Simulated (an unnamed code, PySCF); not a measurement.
Species: C₂H₂Cl₃, net charge 0, doublet state. It need not be the lowest isomer of its formula. 
Structure (B3LYP-D3(BJ)/def2-TZVP (unnamed code) minimum search):
```xyz
7

C     -1.1429    -0.4337    -0.3840
C      0.3169    -0.3841    -0.4301
Cl     1.2271    -1.2300     0.7428
Cl     1.0918     0.8958    -1.2554
Cl    -1.8466     0.7134     0.8840
H     -1.5772    -0.1179    -1.3272
H     -1.4943    -1.4211    -0.1023
```
Charge 0, spin multiplicity 2.

Quantity: atomisation energy (electronic, to ground-state atoms), in kcal/mol. Correlated levels leave the core frozen unless marked. Open shells are spin-unrestricted. No spin-orbit coupling. No relativistic terms. The coupled-cluster limit lacks core correlation, which all-electron functionals hold. Basis-set limits of correlation are two-point, X^-3; Hartree-Fock from the larger set. [CCSD(T)-MP2]/basis is that difference in the basis named.

```
level                           program  atomisation energy (kcal/mol)
-----------------------  --------------  -----------------------------
HF/def2-TZVPD                     PySCF                          376.9
B97M-V/def2-TZVPD               unnamed                          551.8
BHLYP-D3(BJ)/def2-TZVPD  unnamed + dftd3                          521.3
r2SCANh-D4/def2-TZVPD   unnamed + dftd4                          551.2
```

Estimate the value at RI-MP2/CBS(cc-pV(T+d)Z,cc-pV(Q+d)Z)+[CCSD(T)-MP2]/cc-pV(T+d)Z as computed with the unnamed code.

543.6 kcal/mol
